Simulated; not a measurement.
Reaction (hydrogenolysis of the Sb–N bond): `[CH3][Sb]([NH2])[OH]` + H₂ → `[CH3][SbH][OH]` + NH₃

Program: an electronic-structure code. Geometries: PBE0-D4/def2-TZVP. ΔE: electronic, gas phase. CBS: MP2 limit from def2 TZ/QZ plus the TZ coupled-cluster correction, frozen cores. This one scheme is used for every species. DFT in def2-TZVPP. Elements past krypton have def2 core potentials. For Sb outer-core shells are correlated without core-valence functions, which leaves a few kJ/mol of doubt a bond. One conformer a species, not always the lowest.

CCSD(T)/CBS gives -4.9 kJ/mol.

**Question.** Another level gave -16.7 kJ/mol. Which?
A. HF/def2-TZVPP
B. BLYP-D4/def2-TZVPP
C. ωB97X-V/def2-TZVPP
D. CCSD/def2-TZVPP

**Answer.** D. CCSD/def2-TZVPP -16.7, ωB97X-V -10.0, BLYP-D4 -2.9, HF/def2-TZVPP -31.1 kJ/mol.

Largest T1 diagnostic among the species: 0.014.

From BLYP to BHLYP (50 % exact exchange), in def2-TZVPP and without D4, ΔE moves by −7.6 kJ/mol. At CCSD(T), def2-SVP lies −25.1 kJ/mol from the extrapolated value and def2-TZVPP −6.7 kJ/mol.

CCSD(T)/CBS has its own doubt, a few kJ/mol and more with outer-core shells, so smaller differences from it don't rank the levels.

Wall times of runs on species here (2 to 10 atoms): BLYP-D4/def2-TZVPP single point (4 runs), 0.1 to 1.9 s each; PBE0-D4/def2-TZVP vibrational analysis (4 runs), 0.15 s to 1.9 min each. They ran on 2 to 4 threads of various AMD EPYC and Arm Neoverse processors (where recorded). Some hosts were shared with other jobs. The program was a development build.
